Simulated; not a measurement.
Two structures of C3H8AlF, singlet, reached by relaxing down either side of one saddle point (PBE0-D4/def2-TZVP). Energies are electronic, without zero-point energy. Basis: def2-TZVPP and def2-QZVPP; cores frozen in the correlated methods. Extrapolation: Hartree–Fock as exp(−7.88 √X), correlation as X^−2.97. First:

Al1  (-0.136, 0.996, 0.698)
C2  (0.330, -0.873, 1.012)
C3  (0.380, -1.761, -0.232)
H4  (1.119, -1.405, -0.955)
C5  (-0.548, 1.819, -1.014)
F6  (-0.192, 1.982, 2.032)
H7  (1.294, -0.895, 1.536)
H8  (-0.384, -1.277, 1.741)
H9  (0.642, -2.795, 0.011)
H10  (-0.582, -1.787, -0.752)
H11  (-1.596, 2.136, -1.048)
H12  (-0.379, 1.143, -1.856)
H13  (0.053, 2.719, -1.173)
(Å)

Second:

```xyz
13
angstrom
Al -1.0530 0.2007 -0.2398
C 1.0373 -0.7425 0.8463
C 0.3255 -1.8076 0.4674
H -1.6644 -0.8360 -1.2774
C -0.0332 1.7615 -0.8234
F -1.8434 0.2967 1.2301
H 1.8717 -0.3782 0.2582
H 0.8216 -0.2232 1.7746
H 0.5506 -2.3488 -0.4443
H -0.4900 -2.1868 1.0749
H -0.7133 2.4922 -1.2745
H 0.7065 1.5048 -1.5878
H 0.4841 2.2672 -0.0043
```

(1) Which bonds change from the first to the second?

(2) Give the saddle point's structure and its height above each. (Judge from chemistry; the value comes from the calculation.)

The T1 diagnostic stays at or below 0.015.

Answers

(1) C₃H₈AlF ([CH3][CH2][Al]([CH3])[F]) → CH₄AlF ([CH3][AlH][F]) + C₂H₄ (C=C); bonds formed: Al1–H4; bonds broken: Al1–C2, C3–H4.

(2) By the calculation: 161.9 kJ/mol above the first and 69.5 kJ/mol above the second (CCSD(T) at an estimated basis limit (MP2 extrapolated from triple and quadruple zeta, plus CCSD(T) − MP2 in triple zeta)).
```xyz
13
angstrom
Al -0.7185 0.3620 0.1524
C 0.8695 -0.7836 0.9729
C 0.1623 -1.7126 0.2111
H -1.1241 -1.0036 -0.7166
C -0.0582 1.8059 -0.9737
F -1.8267 0.5894 1.3756
H 1.8090 -0.3918 0.6040
H 0.6792 -0.7180 2.0385
H 0.5517 -2.0691 -0.7350
H -0.5667 -2.3667 0.6755
H -0.8743 2.2745 -1.5293
H 0.6692 1.4330 -1.6995
H 0.4277 2.5807 -0.3757
```

Such eliminations are a main way in which metal alkyl precursors decompose in metal-organic vapour deposition.

Labels in which every atom is bracketed show which atoms are joined, not bond orders.

For scale, one of the runs: CCSD(T)/def2-TZVPP, 278 basis functions, launched by `dft run in.yaml --threads 8 --pin off --events-out ev --progress --plain --max-ram 19148MiB`. The run took 66 s on 8 CPU threads of a Oxide Virtual Turin-like (shared host), with 7.9 GiB of host memory at its peak.
